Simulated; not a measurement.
```yaml
crystal:
  periodic: [false, false, false]
  atoms:
    - {symbol: C, position_ang: [-0.241497, -2.626530, -0.649968]}
    - {symbol: S, position_ang: [0.159404, -0.950446, -1.214883]}
    - {symbol: C, position_ang: [-1.395266, -0.122262, -0.885724]}
    - {symbol: C, position_ang: [-2.048481, -0.195269, 0.363979]}
    - {symbol: C, position_ang: [-3.034817, 0.731944, 0.681558]}
    - {symbol: C, position_ang: [-3.386852, 1.742287, -0.216182]}
    - {symbol: C, position_ang: [-2.726569, 1.823050, -1.452175]}
    - {symbol: C, position_ang: [-1.728536, 0.920024, -1.777962]}
    - {symbol: C, position_ang: [1.548184, -0.574784, -0.148015]}
    - {symbol: C, position_ang: [2.522972, 0.283746, -0.701643]}
    - {symbol: C, position_ang: [3.464551, 0.886093, 0.115632]}
    - {symbol: C, position_ang: [3.436900, 0.685038, 1.504569]}
    - {symbol: C, position_ang: [2.453042, -0.137600, 2.057227]}
    - {symbol: C, position_ang: [1.510040, -0.765072, 1.250750]}
    - {symbol: H, position_ang: [-0.524631, -2.648580, 0.409944]}
    - {symbol: H, position_ang: [0.653571, -3.240479, -0.814344]}
    - {symbol: H, position_ang: [-1.076200, -2.979502, -1.269365]}
    - {symbol: H, position_ang: [-1.805635, -0.984498, 1.078653]}
    - {symbol: H, position_ang: [-3.544603, 0.658670, 1.645668]}
    - {symbol: H, position_ang: [-4.164229, 2.464033, 0.042177]}
    - {symbol: H, position_ang: [-3.001635, 2.601173, -2.168584]}
    - {symbol: H, position_ang: [-1.201108, 0.998158, -2.733211]}
    - {symbol: H, position_ang: [2.534492, 0.458106, -1.781742]}
    - {symbol: H, position_ang: [4.235994, 1.520033, -0.329170]}
    - {symbol: H, position_ang: [4.173538, 1.171502, 2.146974]}
    - {symbol: H, position_ang: [2.424229, -0.300830, 3.138023]}
    - {symbol: H, position_ang: [0.763150, -1.417996, 1.707802]}
basis:
  gaussian: {orbitals: def2-TZVP, initial_orbitals: start.molden}
magnetization: {spin_polarized: true, initial_magnetization: 1}
hamiltonian: {xc: pbe0, dispersion: d4}
scf: {omitted_lower_state_checks: [starts]}
output: {orbitals: {seedname: orbitals}}
```

The file start.molden holds the orbitals of an earlier run on this structure, at another level or in another basis.

```sh
$ dft run in.yaml --threads 4 --pin off --events-out ev --progress --plain --max-ram 6963MiB
```

(1) Does this run fit into the memory that it is given?

Answers

(1) No. It has 518 basis functions, and the program plans for 8 GiB where 7 GiB are given.

Timing: the PBE0-D4/def2-TZVP single point behind this (27 atoms in its input) lasted 22 s of wall time on 4 threads of Intel Xeon at 2.5 GHz. The host was shared, and the program was a development build.
